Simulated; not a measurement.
A set of 12 reactions (substitution), with CCSD(T)/CBS values in kJ/mol:

```csv
reaction,ΔE
`COC(N)N` + `[OH][Ge]([F])([F])[F]` → `C[O][Ge]([F])([F])[F]` + `NC(N)O`,15.3
`[SiH3]C#CS[SiH3]` + H–F → `FC#C[SiH3]` + `[SiH3]S`,108.1
`CC[SiH2]O` + `C[NH][AlH][Cl]` → `C[N](C)[AlH][Cl]` + `C[SiH2]O`,17.0
`C[O][Ge]([CH3])([NH2])[F]` + `CCCCS` → `CCCCSC` + `[CH3][Ge]([NH2])([OH])[F]`,-51.3
`FC(F)(F)C(F)(F)Br` + HBr → `FC(F)(Br)Br` + `FC(F)F`,27.1
`FC(F)(F)[TeH]` + `[OH][SnH]([F])[F]` → `[F][SnH]([F])[O]C(F)(F)F` + H₂Te,-33.6
`[CH3][Al]([F])[CH2][SiH3]` + `[F][Al]([SiH3])[SH]` → `C[S][Al]([F])[SiH3]` + `[F][AlH][CH2][SiH3]`,68.8
`BC(C)=O` + `C[O][In]([OH])[SH]` → `C[O][In]([SH])[O]C` + `BC=O`,107.5
`CCCCCl` + `[OH][AlH2]` → `[AlH2][O]CCCl` + `CC`,52.3
`FC(F)(F)C1=CC(C(F)(F)F)=[O+][Al-]([F])([F])[O]1` + `[OH][In]([F])[F]` → `FC(F)(F)C1=CC(C(F)(F)F)=[O+][In-]([F])([F])[O]1` + `[OH][Al]([F])[F]`,12.7
`CCSCC` + `O[Si](O)(O)S` → `CCS[Si](O)(O)O` + `CCS`,5.9
`CCCCCl` + `[SiH3][TeH]` → `[SiH3][Te]CCl` + `CCC`,15.0
```

Gas-phase electronic energies from the program, PBE0-D4/def2-TZVP geometries. CCSD(T)/CBS is the MP2 limit (def2-TZVPP, def2-QZVPP) plus CCSD(T) − MP2 in def2-TZVPP, frozen cores. This one scheme is used for every species. Functionals use def2-TZVPP. B3LYP here is the variant with VWN-RPA as its local correlation; programs differ in this. def2 core potentials past Kr. For Br, Ge, In, Sn, Te outer-core shells are correlated without core-valence functions, which leaves a few kJ/mol of doubt a bond. Scalar relativity is left out up to krypton. Each species was taken in one conformer, which may not be the lowest. Close contacts that the SMILES don't draw, and that count in the energies: O···B 1.75 Å in `BC(C)=O`.

Task: Give the mean, mean absolute and largest difference (level minus CCSD(T)/CBS, kJ/mol) for: r2SCAN-D4, PBE0-D4, B3LYP-D4, ωB97M-V, B2PLYP, PBE, r2SCAN, PBE0, B3LYP, HF/def2-TZVPP, HF/def2-QZVPP, MP2/def2-QZVPP, MP2/CBS(def2), CCSD/CBS(def2). (Estimate.)

Result: the program gave:
```csv
level,mean,mean absolute,largest
r2SCAN-D4,0.5,4.9,16.7
PBE0-D4,0.2,4.6,16.3
B3LYP-D4,-1.8,5.5,15.5
ωB97M-V,0.2,5.3,-17.5
B2PLYP,-1.1,4.3,-10.6
PBE,-0.5,7.0,20.9
r2SCAN,0.4,5.2,16.7
PBE0,0.0,5.6,16.6
B3LYP,-2.1,7.3,-21.9
HF/def2-TZVPP,-5.7,12.9,-38.5
HF/def2-QZVPP,-5.8,13.1,-38.6
MP2/def2-QZVPP,1.5,4.3,14.4
MP2/CBS(def2),1.7,5.6,17.1
CCSD/CBS(def2),-0.3,1.8,-5.1
```

The largest T1 diagnostic in the set is 0.021, for `BC=O` (customary mark 0.02).

CCSD(T)/CBS is a level of theory with its own doubt, and the functionals carry their triple-zeta basis error, so these figures describe this set and don't rank the functionals.

Wall times of runs on species here (2 to 18 atoms): PBE0-D4/def2-TZVPP single point (47 runs), 0.15 to 24 s each on 2 to 11 threads, plus one NVIDIA H100 GPU for 7 of the runs; B97M-V/def2-TZVPP single point (38 runs), 0.45 to 41 s each on 2 to 11 threads, plus one NVIDIA H100 GPU for 4 of the runs; CCSD(T)/def2-QZVPP single point (7 runs), 0.75 s to 4.8 min each on 2 to 4 threads, plus one NVIDIA H100 GPU for one of the runs; PBE0-D4/def2-TZVP vibrational analysis (34 runs), 1.2 s to 4.7 min each on 2 to 4 threads, plus one NVIDIA H100 GPU for 2 of the runs. They ran on various AMD EPYC, Arm Neoverse and Intel Xeon processors (where recorded). Some hosts and some GPUs were shared, so the times are rough. The program was a development build.
